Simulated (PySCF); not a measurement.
Al(OH)3(PH3) (AlH6O3P), SMILES P.[OH][Al]([OH])[OH] (of its parts, which are bonded in the computed structure), neutral, multiplicity 1.

The structure is a stationary point at PBE0-D3(BJ)/def2-SVP. The structure was generated by enumeration; whether it is a known compound was not checked. The values are those of a single conformer.

Two levels are set side by side: PBE/def2-TZVP (PySCF) and B3LYP/def2-TZVP (PySCF). Same geometry, gas phase. Differences are taken from unrounded values.

```tsv
quantity	PBE
orbital gap (eV)	5.51
highest occupied level (eV)	-6.39
lowest empty level (eV)	-0.88
dipole moment (D)	2.64
mean polarisability (bohr³)	63.9
```

These are the PBE values. What does B3LYP give? (An estimate is asked for; the answer gives what the named calculation found.)


```tsv
quantity	B3LYP	PBE minus B3LYP
orbital gap (eV)	7.51	-2.00
highest occupied level (eV)	-7.69	1.30
lowest empty level (eV)	-0.19	-0.70
dipole moment (D)	2.68	-0.04
mean polarisability (bohr³)	60.1	3.8
```

Without exact exchange PBE keeps part of each electron's self-repulsion, which lifts occupied levels and narrows the gap. PBE's more diffuse valence density responds more strongly to a field. Differences between two approximate levels are no errors against the true value.

Rough cost on one machine, each run with all the roots and properties that it gave: B3LYP against PBE within a factor of 2.
